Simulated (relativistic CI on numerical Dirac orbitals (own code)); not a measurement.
Method of calculation: Dirac-Coulomb-Breit CI, KLI orbitals optimised for each configuration, QED by a radiative potential, unscaled Slater integrals (own radial code, finite nucleus).

The strongest absorption lines from the ground level of an ion, among the configurations computed and to levels below about 1040 eV (vacuum wavelength in Å, gf): 12.183 (1.4e-06), 17.199 (0.039), 17.649 (0.68), 17.874 (0.066), 18.383 (0.00019), 25.487 (0.00085), 49.138 (2.1), 139.27 (0.26).

Task: Which ion is it?
A. Lr XL
B. Es XXXVIII
C. Bh XLVI
D. Lr XLII

Result: D. Lr XLII has 62 electrons and the ground level 4f¹⁴5s² ¹S0; the strongest line goes to 4f¹⁴5s5p ¹P°1. The pattern of lines fixes the number of electrons, and along that sequence the line energies rise steadily with the charge (about as its square where n changes within one kind of shell, about linearly where n is kept but much faster in heavy ions where fine structure, which grows about as Z⁴, sets the gap, and irregularly where shells cross), which fixes Z. Configurations outside the model, such as inner-shell arrays, can give stronger lines. At this charge energies of transitions that change n are usually good to better than 1 %, and those within a shell (Δn = 0) to a few per cent.

LS names give the leading component of a level, which can be under half, so a name can repeat, a term be missing and a line seem to break the LS rules.

Run time: the calculation behind this took 4.5 s of wall time on one thread of Arm Neoverse N1. The host was shared, so the time is rough.
